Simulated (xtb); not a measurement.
xtb input (GFN2-xTB):

```bash
xtb mol.xyz --gfn 2 --ohess tight --chrg 0 --uhf 1
```
mol.xyz:
```
17

C      2.63117960     0.20403717    -0.13263800
C      1.26915325    -0.36035527     0.36567474
C      0.13144457     0.33040348    -0.28878204
C     -1.18481635    -0.23543139     0.18999893
C     -2.43083612     0.40676087    -0.49433583
O     -3.59791434    -0.13218807     0.01025886
H      2.73216451     0.07390808    -1.19924788
H      3.45960352    -0.29851958     0.40579917
H      2.70068804     1.28528676     0.14973277
H      1.25946573    -0.25386647     1.42431292
H      1.25510287    -1.43343005     0.13859544
H      0.20473736     0.24216008    -1.42298077
H      0.11942214     1.42492189    -0.04432751
H     -1.28029687    -0.14370700     1.31598171
H     -1.25260310    -1.34547474    -0.03705384
H     -2.35877039     1.47651038    -0.23761449
H     -3.59396848    -1.08137915    -0.14585824
```

Output:

```
           -------------------------------------------------
          |                Calculation Setup                |
           -------------------------------------------------

           -------------------------------------------------
          |                 G F N 2 - x T B                 |
           -------------------------------------------------

        Reference                      10.1021/acs.jctc.8b01176
      * Hamiltonian:
        H0-scaling (s, p, d)           1.850000    2.230000    2.230000
        zeta-weighting                 0.500000
      * Dispersion:
        s8                             2.700000
        a1                             0.520000
        a2                             5.000000
        s9                             5.000000
      * Repulsion:
        kExp                           1.500000    1.000000
        rExp                           1.000000
      * Coulomb:
        alpha                          2.000000
        third order                    shell-resolved
        anisotropic                    true
        a3                             3.000000
        a5                             4.000000
        cn-shift                       1.200000
        cn-exp                         4.000000
        max-rad                        5.000000

          ...................................................
          :                      SETUP                      :
          :.................................................:
          :  # basis functions                  35          :
          :  # atomic orbitals                  35          :
          :  # shells                           23          :
          :  # electrons                        37          :
          :  max. iterations                   250          :
          :  Hamiltonian                  GFN2-xTB          :
          :  restarted?                      false          :
          :  GBSA solvation                  false          :
          :  PC potential                    false          :
          :  electronic temp.          300.0000000     K    :
          :  accuracy                    1.0000000          :
          :  -> integral cutoff          0.2500000E+02      :
          :  -> integral neglect         0.1000000E-07      :
          :  -> SCF convergence          0.1000000E-05 Eh   :
          :  -> wf. convergence          0.1000000E-03 e    :
          :  Broyden damping             0.4000000          :
          :  net charge                          0          :
          :  unpaired electrons                  1          :
          ...................................................

 iter      E             dE          RMSdq      gap      omega  full diag
   1    -20.4801742 -0.204802E+02  0.314E+00    9.53       0.0  T
   2    -20.5104031 -0.302288E-01  0.177E+00    9.44       1.0  T
   3    -20.5115424 -0.113939E-02  0.728E-01    9.78       1.0  T
   4    -20.5116997 -0.157273E-03  0.127E-01    9.90       1.0  T
   5    -20.5117298 -0.300753E-04  0.603E-02    9.86       1.0  T
   6    -20.5117329 -0.315352E-05  0.180E-02    9.86       1.3  T
[...]

           -------------------------------------------------
          |               Frequency Printout                |
           -------------------------------------------------
 projected vibrational frequencies (cm⁻¹)
eigval :       -0.00    -0.00    -0.00    -0.00    -0.00     0.00
eigval :       64.79    79.75   114.95   175.75   231.51   288.21
eigval :      369.71   418.12   480.83   540.79   771.49   826.31
eigval :      935.00   935.85  1002.30  1016.54  1062.46  1092.64
eigval :     1121.00  1177.35  1214.60  1242.74  1255.89  1279.72
eigval :     1280.20  1316.67  1356.01  1368.17  1416.15  1474.40
eigval :     1493.96  1498.43  1503.39  1506.56  2924.68  2959.14
eigval :     2967.85  2974.87  2981.33  2989.38  3030.62  3033.52
eigval :     3038.34  3127.37  3521.27
 reduced masses (amu)
   1: 10.18   2: 11.47   3: 10.16   4: 12.42   5: 10.29   6: 10.19   7: 10.74   8:  7.29
   9:  8.11  10:  7.05  11:  2.09  12:  7.55  13:  7.93  14:  6.90  15:  9.12  16:  4.45
  17:  1.86  18:  2.88  19:  3.85  20:  6.09  21:  9.55  22:  9.01  23:  3.06  24:  8.76
  25:  7.39  26:  5.55  27:  5.35  28:  5.00  29:  3.53  30:  3.02  31:  1.75  32:  3.59
  33:  5.27  34:  8.41  35:  3.16  36:  2.24  37:  1.96  38:  1.81  39:  1.53  40:  1.66
  41:  1.73  42:  1.90  43:  1.78  44:  1.66  45:  1.72  46:  1.58  47:  1.94  48:  1.94
  49:  1.27  50:  1.81  51:  1.87
 IR intensities (km·mol⁻¹)
   1:  0.43   2:  0.05   3:  0.17   4:  0.35   5:  0.49   6:  0.63   7:  0.98   8:  0.89
   9:  0.10  10:  8.69  11:  0.07  12: 15.58  13: 36.40  14: 37.33  15:  7.06  16: 83.81
  17: 10.31  18:  0.57  19:  1.33  20:  3.93  21: 26.25  22:  5.71  23: 45.54  24:  6.27
  25:  5.89  26: 23.01  27:  2.50  28:  4.54  29:  6.53  30: 10.05  31:  1.92  32:  6.68
  33: 19.86  34:159.80  35:  1.30  36:  1.88  37:  0.07  38:  0.19  39:  2.73  40:  1.43
  41: 40.87  42:  5.97  43: 16.25  44: 35.60  45: 83.66  46: 57.66  47: 58.35  48: 57.08
  49: 30.28  50: 33.60  51:  8.77
 Raman intensities (Ä⁴*amu⁻¹)
   1:  0.00   2:  0.00   3:  0.00   4:  0.00   5:  0.00   6:  0.00   7:  0.00   8:  0.00
   9:  0.00  10:  0.00  11:  0.00  12:  0.00  13:  0.00  14:  0.00  15:  0.00  16:  0.00
  17:  0.00  18:  0.00  19:  0.00  20:  0.00  21:  0.00  22:  0.00  23:  0.00  24:  0.00
  25:  0.00  26:  0.00  27:  0.00  28:  0.00  29:  0.00  30:  0.00  31:  0.00  32:  0.00
  33:  0.00  34:  0.00  35:  0.00  36:  0.00  37:  0.00  38:  0.00  39:  0.00  40:  0.00
  41:  0.00  42:  0.00  43:  0.00  44:  0.00  45:  0.00  46:  0.00  47:  0.00  48:  0.00
  49:  0.00  50:  0.00  51:  0.00
 output can be read by thermo (or use thermo option).
 writing <g98.out> molden fake output.
 recommended (thermochemical) frequency scaling factor: 1.0
           -------------------------------------------------
          |             Thermodynamic Functions             |
           -------------------------------------------------

c1  symmetry found (for desy threshold:  0.10E+00) used in thermo

          ...................................................
          :                      SETUP                      :
          :.................................................:
          :  # frequencies                          45      :
          :  # imaginary freq.                       0      :
          :  linear?                             false      :
          :  only rotor calc.                    false      :
          :  symmetry                               c1      :
          :  rotational number                       1      :
          :  scaling factor                  1.0000000      :
          :  rotor cutoff                   50.0000000 cm⁻¹ :
          :  imag. cutoff                  -20.0000000 cm⁻¹ :
          :.................................................:
Note: The following floating-point exceptions are signalling: IEEE_UNDERFLOW_FLAG IEEE_DENORMAL
normal termination of xtb

    mode    ω/cm⁻¹     T·S(HO)/kcal·mol⁻¹    T·S(FR)/kcal·mol⁻¹   T·S(vib)
   ------------------------------------------------------------------------
       1     64.79    -1.28371 ( 73.82%)    -0.97949 ( 26.18%)    -1.20407
       2     79.75    -1.16189 ( 86.62%)    -0.91801 ( 13.38%)    -1.12925
       3    114.95    -0.94918 ( 96.54%)    -0.80978 (  3.46%)    -0.94436
       4    175.75    -0.70753 ( 99.35%)    -0.68406 (  0.65%)    -0.70737
       5    231.51    -0.55671 ( 99.78%)    -0.60245 (  0.22%)    -0.55681
       6    288.21    -0.44260 ( 99.91%)    -0.53758 (  0.09%)    -0.44268
   ------------------------------------------------------------------------

   temp. (K)  partition function   enthalpy   heat capacity  entropy
                                   cal/mol     cal/K/mol   cal/K/mol   J/K/mol
 298.15  VIB   177.                 3417.579     21.980     21.361
         ROT  0.207E+06              888.752      2.981     27.310
         INT  0.368E+08             4306.331     24.961     48.671
         TR   0.787E+27             1481.254      4.968     39.290
         TOT                        5787.5849    29.9290    87.9611   368.0294

       T/K    H(0)-H(T)+PV         H(T)/Eh          T*S/Eh         G(T)/Eh
   ------------------------------------------------------------------------
    298.15    0.922310E-02    0.158353E+00    0.417932E-01    0.116560E+00
   ------------------------------------------------------------------------

         :::::::::::::::::::::::::::::::::::::::::::::::::::::
         ::                  THERMODYNAMIC                  ::
         :::::::::::::::::::::::::::::::::::::::::::::::::::::
         :: total free energy         -20.189028982348 Eh   ::
         ::.................................................::
         :: total energy              -20.305589166630 Eh   ::
         :: zero point energy           0.149130257958 Eh   ::
         :: G(RRHO) w/o ZPVE           -0.032570073675 Eh   ::
         :: G(RRHO) contrib.            0.116560184282 Eh   ::
         :::::::::::::::::::::::::::::::::::::::::::::::::::::

optimized geometry written to: xtbopt.xyz

           -------------------------------------------------
          | TOTAL ENERGY              -20.305589166630 Eh   |
          | TOTAL ENTHALPY            -20.147235805062 Eh   |
          | TOTAL FREE ENERGY         -20.189028982348 Eh   |
          | GRADIENT NORM               0.000278657088 Eh/α |
          | HOMO-LUMO GAP               9.553197385749 eV   |
           -------------------------------------------------

------------------------------------------------------------------------
------------------------------------------------------------------------
 total:
 SCF:
 ANC optimizer:
 analytical hessian:
```
